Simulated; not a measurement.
The fermium ion Fm64+, 36 electrons, occupied as [Kr] (the NIST ground configuration). All-electron calculation, scalar-relativistic Kohn-Sham, r2SCAN, spin-polarised, spherical densities, finite nucleus; meta-GGA in the generalised Kohn-Sham scheme; Fermi nuclear charge, rms radius 5.89 fm (estimated from 0.836 A^(1/3) + 0.57 fm). Program: a radial shooting solver on a logarithmic mesh with Libxc functionals.

Unscreened Slater integrals over Kohn-Sham orbitals (hartree). They are taken over the spin-up orbitals. Empty in this configuration: 4d.

\begin{tabular}{lr}
integral & value \\ \hline
F0(4p,4p) & 3.3055 \\
F2(4p,4p) & 1.7074 \\
F0(4p,4s) & 3.3928 \\
G1(4p,4s) & 2.2491 \\
F0(4p,3d) & 4.1705 \\
F2(4p,3d) & 1.2373 \\
G1(4p,3d) & 0.39805 \\
G3(4p,3d) & 0.40708 \\
F0(4p,3p) & 4.1061 \\
F2(4p,3p) & 1.3132 \\
G0(4p,3p) & 0.36273 \\
G2(4p,3p) & 0.43231 \\
F0(4p,4d) & 3.3179 \\
F2(4p,4d) & 1.6853 \\
G1(4p,4d) & 2.0794 \\
G3(4p,4d) & 1.3387 \\
F0(4s,4s) & 3.4929 \\
F0(4s,3d) & 4.3415 \\
G2(4s,3d) & 0.44103 \\
F0(4s,3p) & 4.2707 \\
G1(4s,3p) & 0.45136 \\
F0(4s,4d) & 3.4098 \\
G2(4s,4d) & 1.6909 \\
F0(3d,3d) & 7.4356 \\
F2(3d,3d) & 3.8176 \\
F4(3d,3d) & 2.4634 \\
F0(3d,3p) & 6.9834 \\
F2(3d,3p) & 3.3574 \\
G1(3d,3p) & 3.6581 \\
G3(3d,3p) & 2.4264 \\
F0(3d,4d) & 4.2529 \\
F2(3d,4d) & 1.3159 \\
F4(3d,4d) & 0.67242 \\
G0(3d,4d) & 0.41192 \\
G2(3d,4d) & 0.53767 \\
G4(3d,4d) & 0.42749 \\
F0(3p,3p) & 6.7316 \\
F2(3p,3p) & 3.3448 \\
F0(3p,4d) & 4.1483 \\
F2(3p,4d) & 1.3098 \\
G1(3p,4d) & 0.31941 \\
G3(3p,4d) & 0.34021 \\
F0(4d,4d) & 3.3428 \\
F2(4d,4d) & 1.6935 \\
F4(4d,4d) & 1.1568 \\
\end{tabular}

Time and hardware: the calculation behind this needed 0.18 s on one thread (processor not recorded).
